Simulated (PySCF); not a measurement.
## How methods differ on the ionisation energy of Rn²⁺

Rn²⁺ [Xe] 4f14 5d10 6s2 6p4 (3P) → Rn³⁺ [Xe] 4f14 5d10 6s2 6p3 (4S), as a difference of total energies. All numbers are calculated (PySCF 2.14, the spin-free X2C one-electron Hamiltonian (Gaussian nucleus), in x2c-TZVPPall (11s7p6d3f, 83 functions)). Correlated levels: valence and next inner shell: [Kr] 4d10 4f14 frozen. The calculations carry no spin-orbit coupling.

```tsv
method	ionisation energy (eV)
UHF	27.557
MP2 (valence and next inner shell)	28.344
SCS-MP2 (valence and next inner shell)	28.336
CCSD (valence and next inner shell)	28.391
CCSD(T) (valence and next inner shell)	28.427
```

**Question.** How much does correlation contribute at CCSD(T) (valence and next inner shell)?

**Answer.** 28.427 − (27.557) = 0.870 eV, measured against UHF.

Spin-orbit coupling is strong in these open shells (close to jj coupling). The scalar numbers leave it out and a first-order estimate fails, so it can dominate the gap to the real levels.

Errors of the correlated levels include the incompleteness of this basis and the frozen core.

For comparison: 29.4 ± 1 eV (semi-empirical (NIST evaluation); NIST Atomic Spectra Database, ionization energies).
